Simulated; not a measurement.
Ionisation ladder of neptunium, from Np XXIII to Np XLIV. Each ion is in the ground configuration listed by NIST, and IE = E(next ion) - E(this ion). Method: scalar-relativistic Kohn-Sham, r2SCAN, spin-polarised, spherical densities, finite nucleus; open shells are filled with parallel spins first (spin-orbit coupling, left out, can overturn this in heavy ions); meta-GGA in the generalised Kohn-Sham scheme; Fermi nuclear charge, rms radius 5.7436 fm; computed with a radial shooting solver on a logarithmic mesh with Libxc functionals.

| species | configuration | E (hartree) | IE, Delta-SCF (eV) | <r> HOMO (bohr) | IE, NIST (eV) | kind | error (eV) |
|---|---|---|---|---|---|---|---|
| Np XXIII | [Xe] 4f14 5d3 | -28577.0601 | 562.68 | 0.758 | 565 | theory | -2.3 |
| Np XXIV | [Xe] 4f14 5d2 | -28556.3820 | 591.68 | 0.750 | 596 | theory | -4.3 |
| Np XXV | [Xe] 4f14 5d1 | -28534.6383 | 620.69 | 0.743 | 626 | theory | -5.3 |
| Np XXVI | [Xe] 4f14 | -28511.8284 | 783.86 | 0.676 | 770 | theory | +13.9 |
| Np XXVII | [Kr] 4d10 4f14 5s2 5p5 | -28483.0222 | 815.23 | 0.671 | 810 | theory | +5.2 |
| Np XXVIII | [Kr] 4d10 4f14 5s2 5p4 | -28453.0631 | 846.07 | 0.667 | 850 | theory | -3.9 |
| Np XXIX | [Kr] 4d10 4f14 5s2 5p3 | -28421.9707 | 889.50 | 0.662 | 880 | theory | +9.5 |
| Np XXX | [Kr] 4d10 4f14 5s2 5p2 | -28389.2820 | 921.85 | 0.657 | 980 | theory | -58.1 |
| Np XXXI | [Kr] 4d10 4f14 5s2 5p1 | -28355.4045 | 953.57 | 0.653 | 1020 | theory | -66.4 |
| Np XXXII | [Kr] 4d10 4f14 5s2 | -28320.3614 | 1116.7 | 0.599 | 1130 | theory | -13.3 |
| Np XXXIII | [Kr] 4d10 4f14 5s1 | -28279.3242 | 1156.3 | 0.596 | 1170 | theory | -13.7 |
| Np XXXIV | [Kr] 4d10 4f14 | -28236.8320 | 1369.0 | 0.331 | 1280 | theory | +89.0 |
| Np XXXV | [Kr] 4d10 4f13 | -28186.5229 | 1432.7 | 0.328 | 1360 | theory | +72.7 |
| Np XXXVI | [Kr] 4d10 4f12 | -28133.8709 | 1497.4 | 0.325 | 1430 | theory | +67.4 |
| Np XXXVII | [Kr] 4d10 4f11 | -28078.8410 | 1563.1 | 0.321 | 1510 | theory | +53.1 |
| Np XXXVIII | [Kr] 4d10 4f10 | -28021.3994 | 1629.6 | 0.318 | 1590 | theory | +39.6 |
| Np XXXIX | [Kr] 4d10 4f9 | -27961.5136 | 1696.9 | 0.315 | 1670 | theory | +26.9 |
| Np XL | [Kr] 4d10 4f8 | -27899.1521 | 1765.1 | 0.312 | 1740 | theory | +25.1 |
| Np XLI | [Kr] 4d10 4f7 | -27834.2854 | 1857.4 | 0.308 | 1820 | theory | +37.4 |
| Np XLII | [Kr] 4d10 4f6 | -27766.0272 | 1928.8 | 0.305 | 1910 | theory | +18.8 |
| Np XLIII | [Kr] 4d10 4f5 | -27695.1457 | 2001.1 | 0.302 | 1990 | theory | +11.1 |
| Np XLIV | [Kr] 4d10 4f4 | -27621.6082 | 2074.2 | 0.300 | 2070 | theory | +4.2 |

Reference values: NIST Atomic Spectra Database (exp. = measured, semi-emp. = semi-empirical, theory = theoretical value adopted there). The ionisation energy per charge of the ion left behind rises most, in proportion, at Np XXVI ([Xe] 4f14), from 24.828 to 30.148 eV. Open shells are spherical and high-spin; term and fine-structure splittings are not resolved. Spin-orbit splitting is averaged out at the scalar-relativistic level.

Time and hardware: 23 timed runs behind this needed 0.18 to 0.27 s of wall time each (median 0.21 s), on one thread (processor not recorded).
